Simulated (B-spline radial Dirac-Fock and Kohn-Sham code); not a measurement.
## X-ray scattering factor of Es²⁷⁺

System: Es²⁷⁺, configuration [Xe] 4f14 5d4.

These are calculated numbers from a radial atomic solver; the model is Dirac-Fock orbitals of the configuration average with a finite nucleus. f₀ is the Fourier transform of the spherical electron density, S the Waller-Hartree incoherent function, and s = sin θ/λ. The electron scattering factor follows from the Mott-Bethe formula f_e = 0.023934 Å⁻¹·(Z − f₀)/s².

| s (Å⁻¹) | f₀ | S | f_e (Å) |
| --- | --- | --- | --- |
| 0 | 72.000 | 0.000 | – |
| 0.05 | 71.834 | 0.138 | 260.074 |
| 0.1 | 71.342 | 0.544 | 66.198 |
| 0.15 | 70.535 | 1.199 | 30.279 |
| 0.2 | 69.437 | 2.069 | 17.689 |
| 0.25 | 68.074 | 3.117 | 11.843 |
| 0.3 | 66.481 | 4.299 | 8.648 |
| 0.35 | 64.697 | 5.576 | 6.702 |
| 0.4 | 62.759 | 6.912 | 5.421 |
| 0.45 | 60.709 | 8.276 | 4.526 |
| 0.5 | 58.586 | 9.647 | 3.869 |
| 0.6 | 54.260 | 12.356 | 2.974 |
| 0.7 | 50.023 | 14.982 | 2.392 |
| 0.8 | 46.040 | 17.509 | 1.981 |
| 0.9 | 42.401 | 19.928 | 1.672 |
| 1 | 39.132 | 22.218 | 1.433 |
| 1.1 | 36.216 | 24.356 | 1.242 |
| 1.2 | 33.612 | 26.331 | 1.087 |
| 1.4 | 29.160 | 29.822 | 0.853 |
| 1.6 | 25.476 | 32.850 | 0.687 |
| 1.8 | 22.409 | 35.590 | 0.566 |
| 2 | 19.895 | 38.138 | 0.473 |
| 2.5 | 15.677 | 43.864 | 0.319 |
| 3 | 13.332 | 48.676 | 0.228 |
| 3.5 | 11.631 | 52.461 | 0.171 |
| 4 | 10.062 | 55.334 | 0.133 |
| 5 | 7.396 | 59.359 | 0.088 |
| 6 | 5.771 | 62.144 | 0.062 |

f₀ starts at the number of electrons, 72, and has fallen to half at s ≈ 1.11 Å⁻¹. The sum of ⟨r²⟩ over the electrons is 9.016 bohr². For an ion f_e diverges as s goes to zero, because of the net charge.
